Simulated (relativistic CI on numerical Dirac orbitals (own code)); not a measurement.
**Db24+: sensitivity of the levels to the model**

Base calculation: Dirac-Coulomb-Breit CI, orbitals from a KLI potential per configuration, a model potential for QED, unscaled Slater integrals.

Configuration list (outside the closed core [Xe] 4f14): 5d10 5f 6s2, 5d10 5f2 6s, 5d10 5f 6s 6p, 5d10 6s2 6p, 5d10 5f 6s 6d, 5d10 6s2 5g, 5d10 6s 6p2, 5d9 5f2 6s2, 5d10 5f2 6d, 5d10 5f 6s 6f, 5d10 5f2 5g, 5d10 5f3, 5d9 5f4. Double excitations out of closed p, d and f shells are left out; levels of such configurations are missing from the list, as are those of other unlisted configurations, and high levels can miss mixing partners.

The lowest level and the first level of each name with at least 55 % of one term (blank where a level has no safe partner in the second run):

```tsv
Level	Base (cm⁻¹)	Shift (cm⁻¹)
5d10 5f 6s2 2F°_5/2	0.0	0.0
5d10 5f2 6s 4H_7/2	18234.1	-1776.0
5d10 5f2 6s 4H_9/2	26503.1	-1635.2
5d10 5f2 6s 4F_3/2	33032.5	-1570.0
5d10 5f2 6s 4F_5/2	39543.5	-1474.9
5d10 5f 6s2 2F°_7/2	41022.8	+57.6
5d10 5f2 6s 4H_11/2	58950.8	-1733.8
5d10 5f2 6s 4F_7/2	64672.9	-1680.3
5d10 5f3 4I°_9/2	65503.9	
5d10 5f2 6s 2H_9/2	72248.8	-1429.3
5d10 5f2 6s 4P_1/2	75906.4	-718.0
5d10 5f2 6s 4H_13/2	81606.1	-1650.3
5d10 5f2 6s 4P_3/2	92269.2	-1173.7
5d10 5f3 4I°_11/2	98757.8	
5d10 5f2 6s 2P_1/2	113332.6	-645.9
5d10 5f2 6s 2I_13/2	114627.7	-1401.4
5d10 5f3 4I°_13/2	118666.3	
5d10 5f2 6s 2F_7/2	120053.7	-1271.1
5d10 5f3 4F°_5/2	122120.7	
5d10 5f3 4G°_7/2	133496.0	
5d10 5f3 4D°_1/2	143085.2	
5d10 5f2 6s 2P_3/2	144296.5	-806.8
```

At this charge transitions that keep the count of f electrons are usually good to a few per cent. Terms inside the open d or f shell come out 10 to 20 % too wide with unscaled integrals. Levels that differ in their count of f electrons can be misplaced by several ten thousand cm⁻¹, since the correlation energy of f electrons is missing or only estimated; rates across such gaps can be off by orders of magnitude.

**Question.** One thing was changed in a second run, which moved the levels as shown. Which?
A. P86 correlation estimate
B. QED terms removed
C. only the first 3 configurations
D. Breit term removed

**Answer.** C. Only the first 3 configurations. With fewer configurations the levels that remain lose their mixing partners.

LS names give the leading component of a level, which can be under half, so a name can repeat, a term be missing and a line seem to break the LS rules.

Timing: of two timed runs behind this, the shorter took 0.46 s of wall time and the longer 2.9 s, on one thread of Arm Neoverse N1. The hosts were shared, so the times are rough.
